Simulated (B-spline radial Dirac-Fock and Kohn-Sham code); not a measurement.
# Elastic scattering of 18.5 keV electrons by the Es atom

Calculated with a radial finite-basis atomic code, using relativistic (Dirac) partial waves in the static field of the Dirac-Fock atom with Furness-McCarthy exchange, without polarisation or absorption potentials.

Input of the calculation (task.json; shells as n, l, electrons):

```json
{"items": [{
  "Z": 99,
  "q": 0,
  "cfg": [[1, 0, 2], [2, 0, 2], [2, 1, 6], [3, 0, 2], [3, 1, 6], [3, 2, 10], [4, 0, 2], [4, 1, 6], [4, 2, 10], [4, 3, 14], [5, 0, 2], [5, 1, 6], [5, 2, 10], [5, 3, 11], [6, 0, 2], [6, 1, 6], [7, 0, 2]],
  "A": 252,
  "rrms": 5.8505,
  "do": "elastic",
  "energies": [[18500.0, 0]],
  "theta": [0, 10, 20, 30, 40, 50, 60, 70, 80, 90, 100, 110, 120, 130, 140, 150, 160, 170, 180]
}]}
```

Launch: `python xray2_run.py task.json out`

```
θ (°)  dσ/dΩ (a₀²/sr)  Sherman function
    0             653             0.000
   10            2.24             0.001
   20           0.280             0.008
   30          0.0871            -0.015
   40          0.0392            -0.049
   50          0.0210            -0.027
   60          0.0123             0.075
   70         0.00762             0.208
   80         0.00494             0.282
   90         0.00349             0.191
  100         0.00290            -0.079
  110         0.00292            -0.349
  120         0.00338            -0.462
  130         0.00409            -0.440
  140         0.00489            -0.361
  150         0.00564            -0.267
  160         0.00625            -0.173
  170         0.00665            -0.085
  180         0.00678             0.000
```

The total elastic cross section is 2.85 a₀², the first transport cross section 0.0904 a₀² and the second, weighted with (3/2) sin²θ, 0.150 a₀². The mean deflection is ⟨1 − cos θ⟩ = 0.0318, and 0.87 % of the collisions scatter beyond 90°.

On this grid of angles the cross section has a minimum near 100°.
